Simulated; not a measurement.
`[CH3][Al]1[CH2][SiH2]1` + `C=C[SiH](F)O[SiH3]` → `[F][Al]1[CH2][SiH2]1` + `C=C[SiH](C)O[SiH3]`  (redistribution)

Program: an electronic-structure code. Geometries: PBE0-D4/def2-TZVP. ΔE: electronic, gas phase. CCSD(T)/CBS is the MP2 limit (def2-TZVPP, def2-QZVPP) plus CCSD(T) − MP2 in def2-TZVPP, frozen cores. DFT in def2-TZVPP. Each species was taken in one conformer, which may not be the lowest.

```
     level  ΔE (kJ/mol)
r2SCAN0-D4        -19.6
       PBE        -21.2
```

(1) What does CCSD(T)/CBS give? (Estimate.)

Largest T1 diagnostic among the species: 0.014.

## Answers

(1) The program gave: -23.2 kJ/mol. The listed levels differ from it by 3.6, 2.0 kJ/mol.

In def2-TZVPP, CCSD(T) changes the Hartree–Fock value by −10.1 kJ/mol (the triples alone add −1.1 kJ/mol) and MP2 changes it by −12.1 kJ/mol. From BLYP to BHLYP (50 % exact exchange), in def2-TZVPP and without D4, ΔE moves by +3.6 kJ/mol.

CCSD(T)/CBS has its own doubt, a few kJ/mol and more with outer-core shells, so smaller differences from it don't rank the levels.

Wall-clock times of runs on species here: PBE0-D4/def2-TZVP vibrational analysis (4 runs), 54 s to 7.6 min each. They ran on 2 to 3 threads of Arm Neoverse V1 or Intel Xeon 6975P-C (where recorded), plus one NVIDIA H100 GPU for 2 of the runs. Some shared hosts and GPUs; development build.
